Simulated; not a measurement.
Results of a calculation; reference values are marked as such.
Species: Db10+. Configuration: [Rn] 5f9.

Level of theory: non-relativistic Kohn-Sham, PBE, spin-polarised, spherical densities, point nucleus; open shells are filled with parallel spins first (spin-orbit coupling, left out, can overturn this in heavy ions); relativity is left out, which matters for an element this heavy (a radial shooting solver on a logarithmic mesh with Libxc functionals).

Energy parts (hartree):
total: -35099.5120
kinetic: 35093.7198
electron-nucleus: -82652.3089
Hartree: 12992.9243
exchange-correlation: -533.8472

Orbitals (lengths in bohr, moments of r in powers of bohr; r(max) is where P^2 peaks; r(90%) holds 90 % of the orbital's charge):
orbital  occ.  eigenvalue (hartree)       <r^4>      <r^2>    r(max)  r(90%)
1s down     1             -4864.491   1.923e-07  0.0002765  0.009558  0.0256
1s up       1             -4864.491   1.923e-07  0.0002765  0.009558  0.0256
2s up       1             -872.1488  0.00002945   0.004204   0.05153  0.0917
2s down     1             -872.1432  0.00002944   0.004204   0.05153  0.0917
2p up       3             -847.7473  0.00001811   0.003076   0.03981  0.0812
2p down     3             -847.7441  0.00001811   0.003075   0.03981  0.0812
3s up       1             -234.5297   0.0009081    0.02482    0.1381   0.215
3s down     1             -234.4710   0.0009081    0.02482    0.1381   0.215
3p up       3             -222.2412   0.0007770    0.02249    0.1290   0.207
3p down     3             -222.1868   0.0007770    0.02249    0.1290   0.207
3d up       5             -199.2720   0.0004821    0.01681    0.1000   0.185
3d down     5             -199.2313   0.0004820    0.01680    0.1000   0.185
4s up       1             -68.21792     0.01591     0.1064    0.2960   0.436
4s down     1             -68.19516     0.01588     0.1063    0.2960   0.436
4p up       3             -62.27746     0.01590     0.1053    0.2916   0.437
4p down     3             -62.25344     0.01587     0.1053    0.2917   0.437
4d up       5             -51.13333     0.01539     0.1011    0.2776   0.436
4d down     5             -51.10525     0.01536     0.1011    0.2776   0.436
4f up       7             -35.50336     0.01309    0.08816    0.2295   0.420
4f down     7             -35.45932     0.01306    0.08809    0.2296   0.420
5s up       1             -20.42871      0.2335     0.4115    0.5861   0.851
5s down     1             -20.26804      0.2331     0.4110    0.5855   0.851
5p up       3             -17.90355      0.2654     0.4357    0.5970   0.880
5p down     3             -17.74125      0.2653     0.4353    0.5964   0.880
5d up       5             -13.34834      0.3581     0.4972    0.6211   0.952
5d down     5             -13.18465      0.3596     0.4976    0.6204   0.953
5f up       7              -7.62748      0.7280     0.6775    0.6752    1.14
5f down     2              -7.47122      0.7487     0.6846    0.6747    1.15
6s up       1              -7.29907       3.542      1.616     1.159    1.68
6s down     1              -7.22907       3.631      1.637     1.165    1.69
6p up       3              -6.39627       4.531      1.821     1.221    1.79
6p down     3              -6.33758       4.651      1.846     1.228    1.80
6d up       0              -4.87892       7.933      2.391     1.378    2.06
6d down     0              -4.84036       8.152      2.425     1.387    2.08
7s up       0              -3.66783       35.91      5.221     2.175    2.98
7s down     0              -3.64873       36.61      5.271     2.187    2.99
7p up       0              -3.30496       46.28      5.917     2.317    3.18
7p down     0              -3.28832       47.19      5.975     2.330    3.19
6f up       0              -3.22963       22.63      4.014     1.775    2.69
6f down     0              -3.21063       23.25      4.070     1.789    2.71

The highest occupied level is 6p down at -172.45 eV. The density falls to 0.001 e/bohr^3 at r = 2.62 bohr. The spin density at the nucleus is -0.390 e/bohr^3 (1s 0.004, 2s -0.788, 3s -1.265, 4s -0.754, 5s -2.360, 6s 4.773). Virial ratio -V/T = 2.00017. For comparison, the ionisation energy in NIST's Atomic Spectra Database is 196 eV (theoretical). In exact Kohn-Sham theory the highest level is minus the ionisation energy, but local and semilocal functionals leave it too shallow, through self-interaction and a potential that decays too fast; potentials with the right tail come closer.

The calculation behind this took 0.24 s of wall time on one thread (processor not recorded).
